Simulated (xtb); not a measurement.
Cl₃OSi, charge -1, singlet, from a rough starting geometry (a state made from the parent by changing its charge); GFN2-xTB in xtb.

xtb was given this input:
```
$ xtb mol.xyz --gfn 2 --chrg -1 --opt vtight --json

# file mol.xyz
5

O      0.03432750     0.02625026     1.75970369
Si    -0.03589916     0.07843689     0.24453123
Cl     1.78216495    -0.59153361    -0.74541029
Cl    -0.34605702     1.74608150    -0.61784127
Cl    -1.49440071    -1.23001889    -0.68425376
```

Output, abridged:

```
   ID    Z sym.   atoms
    1    8 O      1
    2   14 Si     2
    3   17 Cl     3-5

           -------------------------------------------------
          |                Calculation Setup                |
           -------------------------------------------------

           -------------------------------------------------
          |                 G F N 2 - x T B                 |
           -------------------------------------------------

          ...................................................
          :                      SETUP                      :
          :.................................................:
          :  # basis functions                  44          :
          :  # atomic orbitals                  40          :
          :  # shells                           14          :
          :  # electrons                        32          :
          :  max. iterations                   250          :
          :  Hamiltonian                  GFN2-xTB          :
          :  restarted?                      false          :
          :  GBSA solvation                  false          :
          :  PC potential                    false          :
          :  electronic temp.          300.0000000     K    :
          :  accuracy                    1.0000000          :
          :  -> integral cutoff          0.2500000E+02      :
          :  -> integral neglect         0.1000000E-07      :
          :  -> SCF convergence          0.1000000E-05 Eh   :
          :  -> wf. convergence          0.1000000E-03 e    :
          :  Broyden damping             0.4000000          :
          :  net charge                         -1          :
          :  unpaired electrons                  0          :
          ...................................................

 iter      E             dE          RMSdq      gap      omega  full diag
   1    -19.7994800 -0.197995E+02  0.114E+01    8.52       0.0  T
   2    -19.8999463 -0.100466E+00  0.846E+00    7.07       1.0  T
   3    -19.9037601 -0.381378E-02  0.412E+00    8.12       1.0  T
   4    -19.9229339 -0.191739E-01  0.202E+00    7.06       1.0  T
   5    -19.9333825 -0.104486E-01  0.915E-01    7.40       1.0  T
   6    -19.9339443 -0.561729E-03  0.292E-01    7.50       1.0  T
   7    -19.9339839 -0.396546E-04  0.216E-01    7.54       1.0  T
   8    -19.9337425  0.241462E-03  0.301E-01    7.45       1.0  T
   9    -19.9340114 -0.268951E-03  0.167E-01    7.48       1.0  T
[...]
         :: total energy             -19.879735404106 Eh    ::
 * total energy  :   -19.8797354 Eh     change       -0.3069509E-09 Eh
 * total energy  :   -19.8877943 Eh     change       -0.8058868E-02 Eh
 * total energy  :   -19.8889022 Eh     change       -0.1107940E-02 Eh
 * total energy  :   -19.8892302 Eh     change       -0.3279575E-03 Eh
 * total energy  :   -19.8893073 Eh     change       -0.7709641E-04 Eh
 * total energy  :   -19.8893212 Eh     change       -0.1398105E-04 Eh
 * total energy  :   -19.8893204 Eh     change        0.8309717E-06 Eh
 * total energy  :   -19.8893244 Eh     change       -0.3981539E-05 Eh
 * total energy  :   -19.8893250 Eh     change       -0.5992582E-06 Eh
 * total energy  :   -19.8893261 Eh     change       -0.1149331E-05 Eh
 * total energy  :   -19.8893262 Eh     change       -0.1160796E-07 Eh
   *** GEOMETRY OPTIMIZATION CONVERGED AFTER 11 ITERATIONS ***
         :: total energy             -19.889326159670 Eh    ::
[...]
       ...                                ...                  ...
        40                          1.1351470              30.8889
      -------------------------------------------------------------
                  HL-Gap            0.2924643 Eh            7.9584 eV
             Fermi-level           -0.1257719 Eh           -3.4224 eV

     #   Z          covCN         q      C6AA      α(0)
     1   8 O        0.771    -0.488    23.567     6.506
     2  14 Si       3.175     0.606   140.790    25.129
     3  17 Cl       0.815    -0.373   111.136    16.127
     4  17 Cl       0.815    -0.373   111.133    16.127
     5  17 Cl       0.815    -0.373   111.135    16.127

 Mol. C6AA /au·bohr⁶  :       2291.262079
 Mol. C8AA /au·bohr⁸  :     104316.630363
 Mol. α(0) /au        :         80.016199

Wiberg/Mayer (AO) data.
largest (>0.10) Wiberg bond orders for each atom

 ---------------------------------------------------------------------------
     #   Z sym  total        # sym  WBO       # sym  WBO       # sym  WBO
 ---------------------------------------------------------------------------
     1   8 O    2.141 --     2 Si   1.948
     2  14 Si   4.471 --     1 O    1.948     4 Cl   0.841     5 Cl   0.841
                             3 Cl   0.841
     3  17 Cl   1.001 --     2 Si   0.841
     4  17 Cl   1.001 --     2 Si   0.841
     5  17 Cl   1.001 --     2 Si   0.841
 ---------------------------------------------------------------------------

Topologies differ in total number of bonds
Writing topology from bond orders to xtbtopo.mol

molecular dipole:
                 x           y           z       tot (Debye)
 q only:        0.024      -0.011       0.064
   full:        0.017      -0.009      -0.218       0.555
molecular quadrupole (traceless):
                xx          xy          yy          xz          yz          zz
 q only:       -0.027      -0.000      -0.026       0.000       0.000       0.054
  q+dip:       -0.005      -0.000      -0.004       0.008      -0.004       0.009
   full:        1.072       0.000       1.075      -0.066       0.012      -2.146

optimized geometry written to: xtbopt.xyz

           -------------------------------------------------
          | TOTAL ENERGY              -19.889326159670 Eh   |
          | GRADIENT NORM               0.000037625525 Eh/α |
          | HOMO-LUMO GAP               7.958359882269 eV   |
           -------------------------------------------------

normal termination of xtb
```
